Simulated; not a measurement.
Intended: C4H5 (SMILES [CH2]C#CC), doublet, geometry from GFN2-xTB, PBE/6-31G* run with an electronic-structure code.

Here is a job for the program.
Input:
```yaml
crystal:
  periodic: [false, false, false]
  atoms:
    - {symbol: C, position_ang: [-0.01669866, -0.14473260, 2.05451619]}
    - {symbol: C, position_ang: [-0.00572650, -0.05021694, 0.70569704]}
    - {symbol: C, position_ang: [0.00420741, 0.03413279, -0.51310411]}
    - {symbol: C, position_ang: [0.01585773, 0.13725248, -1.95067878]}
    - {symbol: H, position_ang: [-0.94506085, -0.19981979, 2.59400011]}
    - {symbol: H, position_ang: [0.90273351, -0.16585290, 2.61141141]}
    - {symbol: H, position_ang: [-0.00059800, 1.18728795, -2.25276024]}
    - {symbol: H, position_ang: [0.91722312, -0.32377874, -2.35724285]}
    - {symbol: H, position_ang: [-0.86013765, -0.35645090, -2.37399048]}
basis:
  gaussian:
    orbitals: 6-31G*
hamiltonian:
  xc: pbe
magnetization: {spin_polarized: true, initial_magnetization: 3}
```

It wrote (shortened):

```
Functional definition: PBE
876 factors; their error is unknown
mean field evaluation 1: about -4208.1596 eV, gradient 3.7e1 eV
mean field evaluation 2: about -4205.1319 eV, gradient 4.3e1 eV
mean field evaluation 4: about -4215.1623 eV, gradient 4.6e0 eV
mean field evaluation 8: about -4215.2230 eV, gradient 1.6e-1 eV
mean field evaluation 16: about -4215.2231 eV, gradient 1.1e-5 eV
mean field -4215.22312239 eV, -154.9065925671 hartree, gradient 1.1e-5 eV, S^2 3.760393; 1 other end points of the search recorded, 0 dependent functions left out
reference -4215.22314745 eV, -154.9065934880 hartree; 16, 13 occupied and 54, 57 virtual orbitals, 876 factors
Total energy: -4215.22314745 eV, -154.9065934880 hartree
```

Why isn't this the intended calculation, and what should change?

3 unpaired electrons were typed, another state of the same parity. The run ends without an error, but with the wrong result: -154.90659 Eh against -155.10704 Eh for the correct input (125.8 kcal/mol). Signs: <S^2> 3.76 in place of 0.76. Mend: 1.
```diff
   xc: pbe
-magnetization: {spin_polarized: true, initial_magnetization: 3}
+magnetization: {spin_polarized: true, initial_magnetization: 1}
```
